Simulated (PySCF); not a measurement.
GeI₂, singlet, geometry from GFN2-xTB (core potentials on I); M06L/def2-SVP (PySCF).

This input is right and runs as meant.

Here is a job for PySCF.
```python
from pyscf import gto, scf, dft

mol = gto.M(
    atom='''
Ge    0.00153259   -0.00969248    1.22657057
I     1.01567043   -1.73555606   -0.38529276
I    -1.01659577    1.74140812   -0.35527815
''',
    basis='def2-svp',
    ecp={'I': 'def2-svp'},
    verbose=4,
)

mf = dft.RKS(mol)
mf.xc = 'm06l'
mf.kernel()
```

It converges to -2672.50251 Eh.

Edit:
```diff
     ecp={'I': 'def2-svp'},
+    spin=1,
 )
```

Problem. What does the program do after this edit?

Solution. spin was given the multiplicity 2S+1, but PySCF reads 2S. The program stops before any SCF cycle: `RuntimeError: Electron number 82 and spin 1 are not consistent`.

Edit:
```diff
-I     1.01567043   -1.73555606   -0.38529276
+I     0.30577394   -0.52745155    0.74301157
```

Problem. What happens when this is run?

Solution. Atom 2 was placed far too close to atom 1. The run ends without an error, but with the wrong result: -2647.91149 Eh against -2672.50251 Eh for the correct input (24.59 Eh). Signs: nuclear repulsion 829.98 Eh in place of 411.56 Eh.

Edit:
```diff
-I    -1.01659577    1.74140812   -0.35527815
+Ix    -1.01659577    1.74140812   -0.35527815
 ''',
```

Problem. What happens when this is run?

Solution. The element symbol of atom 3 was typed as Ix. The program stops before any SCF cycle: `RuntimeError: Unsupported atom symbol IX`.

Edit:
```diff
 mf = dft.RKS(mol)
-mf.xc = 'm06l'
+mf.xc = 'm006l'
 mf.kernel()
```

Problem. What does the program do after this edit?

Solution. The functional is misspelt as m006l. The program stops before any SCF cycle: `KeyError: "LibXCFunctional: name 'M006L' not found."`.
